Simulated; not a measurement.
Values are calculated unless marked as measured or tabulated.
Fr+, configuration [Rn] (the NIST ground configuration). Code: a radial shooting solver on a logarithmic mesh with Libxc functionals. Model: scalar-relativistic Kohn-Sham, LDA (Slater exchange, Perdew-Wang correlation), spin-polarised, spherical densities, finite nucleus; Fermi nuclear charge, rms radius 5.6951 fm.

Normalised radial functions P(r) = r R(r), r in bohr:

r	5p
0.0009338	0.0036
0.001096	0.0047
0.001296	0.0061
0.001521	0.0079
0.001785	0.0102
0.002095	0.0132
0.002458	0.0171
0.002885	0.0220
0.003385	0.0284
0.003973	0.0365
0.004662	0.0467
0.005515	0.0603
0.006472	0.0764
0.007595	0.0963
0.008913	0.1203
0.01046	0.1489
0.01227	0.1820
0.0144	0.2191
0.0169	0.2587
0.01984	0.2983
0.02346	0.3353
0.02754	0.3599
0.03231	0.3662
0.03792	0.3451
0.0445	0.2879
0.05222	0.1887
0.06128	0.0480
0.07191	-0.1231
0.08439	-0.3000
0.09983	-0.4500
0.1172	-0.5106
0.1375	-0.4499
0.1613	-0.2523
0.1893	0.0555
0.2222	0.3969
0.2607	0.6601
0.306	0.7346
0.3591	0.5586
0.4247	0.1288
0.4984	-0.4029
0.5849	-0.8987
0.6864	-1.2203
0.8055	-1.2988
0.9453	-1.1552
1.109	-0.8781
1.302	-0.5742
1.528	-0.3222
1.807	-0.1475
2.121	-0.0585
2.489	-0.0190
2.92	-0.0050
3.427	-0.0010
4.022	-0.0001
4.72	0.0000
5.539	0.0000
6.5	0.0000
7.689	0.0000
9.023	0.0000
10.59	0.0000
12.43	0.0000
14.58	0.0000

5p: eigenvalue -148.96 eV, 3 radial nodes at r = 0.0642, 0.184, 0.442 bohr, <r> = 0.847 bohr, 90 % of the charge inside 1.21 bohr.

The run behind this took 8.7 s of wall time on one thread (processor not recorded).
